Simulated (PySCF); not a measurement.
AgI, charge -1, doublet, geometry from GFN2-xTB (such geometries of metal compounds can be far from the true shape) (the multiplicity is a formal guess) (core potentials on Ag, I).

PySCF was given this input:
```python
from pyscf import gto, scf, dft

mol = gto.M(
    atom='''
Ag   -0.00000000   -0.00000000   -1.61329523
I     0.00000000    0.00000000    1.43065803
''',
    basis='def2-sv(p)',
    ecp={'Ag': 'def2-sv(p)', 'I': 'def2-sv(p)'},
    charge=-1,
    spin=1,
    verbose=4,
)

mf = dft.UKS(mol)
mf.xc = 'pbe0'
mf.kernel()
```

Problem. What is the computed HOMO energy (PySCF with PBE0/def2-SV(P))?

Solution. -0.13 eV

Problem. Estimate the number of basis functions that PBE0/def2-SV(P) returns for this input.

Solution. 50

Problem. What <S^2> does PBE0/def2-SV(P) give?

Solution. 0.752

Problem. Give the total energy at the level PBE0/def2-SV(P).

Solution. -444.7601 Eh

These values belong to the state on which the SCF converged, which isn't shown to be the lowest.
